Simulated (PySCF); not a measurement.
Isomers of C6H8ClFO, mass 150.025 u with the commonest isotopes. Method: PBE0/pcSseg-1 in PySCF (dipole) on a GFN2-xTB geometry, gas phase. One conformer each, none proved a minimum here; rigid rotors.

Question: Order these by dipole moment, smallest first.
A. `[CH3:1][C@@H:2]1[CH2:3][O:4][CH:5]=[C:6]([Cl:7])[C@H:8]1[F:9]` with C1–C2–C3–O4 -62°, C2–C3–O4–C5 -42°, C3–O4–C5–C6 10°, C5–C6–C8–F9 -101°
B. `[F:1][C@H:2]1[CH:3]=[C:4]([CH2:5][Cl:6])[CH2:7][O:8][CH2:9]1` with C3–C4–C5–Cl6 107°, F1–C2–C3–C4 141°, C3–C4–C7–O8 12°, C4–C7–O8–C9 -45°, C7–O8–C9–C2 66°
C. `[CH3:1][CH:2]([CH3:3])/[C:4]([Cl:5])=[CH:6]/[C:7](=[O:8])[F:9]` with C1–C2–C4–Cl5 -62°, C4–C6–C7–O8 1°
D. `[CH3:1][CH:2]([CH3:3])/[C:4]([F:5])=[CH:6]\[C:7](=[O:8])[Cl:9]` with C1–C2–C4–F5 -83°, C4–C6–C7–O8 -6°

Answer: B (1.91 D), A (2.74 D), D (2.87 D), C (4.83 D).

Question: Order these by rotational constant C, largest first.
A. `[CH3:1][CH:2]([CH3:3])/[C:4]([F:5])=[CH:6]\[C:7](=[O:8])[Cl:9]` with C1–C2–C4–F5 -83°, C4–C6–C7–O8 -6°
B. `[F:1][C@H:2]1[CH:3]=[C:4]([CH2:5][Cl:6])[CH2:7][O:8][CH2:9]1` with C3–C4–C5–Cl6 107°, F1–C2–C3–C4 141°, C3–C4–C7–O8 12°, C4–C7–O8–C9 -45°, C7–O8–C9–C2 66°
C. `[CH3:1][CH:2]([CH3:3])/[C:4]([Cl:5])=[CH:6]/[C:7](=[O:8])[F:9]` with C1–C2–C4–Cl5 -62°, C4–C6–C7–O8 1°
D. `[CH3:1][C@@H:2]1[CH2:3][O:4][CH:5]=[C:6]([Cl:7])[C@H:8]1[F:9]` with C1–C2–C3–O4 -62°, C2–C3–O4–C5 -42°, C3–O4–C5–C6 10°, C5–C6–C8–F9 -101°
E. `[CH3:1][C@@:2]1([C:3](=[O:4])[Cl:5])[CH2:6][C@@:7]1([CH3:8])[F:9]` with C1–C2–C3–O4 168°

Answer: D (945.1 MHz), E (849.3 MHz), C (690.9 MHz), B (675.5 MHz), A (621.7 MHz).

Question: Order these by radius of gyration √(Σ m r²/M), largest first.
A. `[F:1][C@H:2]1[CH:3]=[C:4]([CH2:5][Cl:6])[CH2:7][O:8][CH2:9]1` with C3–C4–C5–Cl6 107°, F1–C2–C3–C4 141°, C3–C4–C7–O8 12°, C4–C7–O8–C9 -45°, C7–O8–C9–C2 66°
B. `[CH3:1][C@@:2]1([C:3](=[O:4])[Cl:5])[CH2:6][C@@:7]1([CH3:8])[F:9]` with C1–C2–C3–O4 168°
C. `[CH3:1][C@@H:2]1[CH2:3][O:4][CH:5]=[C:6]([Cl:7])[C@H:8]1[F:9]` with C1–C2–C3–O4 -62°, C2–C3–O4–C5 -42°, C3–O4–C5–C6 10°, C5–C6–C8–F9 -101°
D. `[CH3:1][CH:2]([CH3:3])/[C:4]([F:5])=[CH:6]\[C:7](=[O:8])[Cl:9]` with C1–C2–C4–F5 -83°, C4–C6–C7–O8 -6°

Answer: D (2.393 Å), A (2.309 Å), B (2.097 Å), C (2.044 Å).

| SMILES | point group | Ia (u·Å²) | Ib (u·Å²) | Ic (u·Å²) | κ | μa (D) | μb (D) | μc (D) |
| --- | --- | --- | --- | --- | --- | --- | --- | --- |
| F[C@H]1C=C(CCl)COC1 | C1 | 210.58 | 640.45 | 748.20 | -0.87 | 0.23 | 0.41 | 1.85 |
| CC(C)/C(Cl)=C/C(=O)F | – | 210.73 | 628.66 | 731.52 | -0.87 | 4.25 | 2.30 | 0.01 |
| C[C@@]1(C(=O)Cl)C[C@@]1(C)F | C1 | 223.44 | 500.73 | 595.08 | -0.77 | 1.61 | 0.85 | 0.66 |
| C[C@@H]1COC=C(Cl)[C@H]1F | C1 | 251.46 | 466.85 | 534.74 | -0.74 | 2.43 | 0.31 | 1.22 |
| CC(C)/C(F)=C\C(=O)Cl | C1 | 189.16 | 715.95 | 812.89 | -0.92 | 2.79 | 0.67 | 0.10 |

Cost: 5 timed runs behind this (PBE0/pcSseg-1 NMR shielding; inputs of 17 atoms) took 38 s to 1.8 min of wall time each (median 60 s), on one thread of various Arm Neoverse and Intel Xeon processors (where recorded). Some hosts were shared with other jobs.
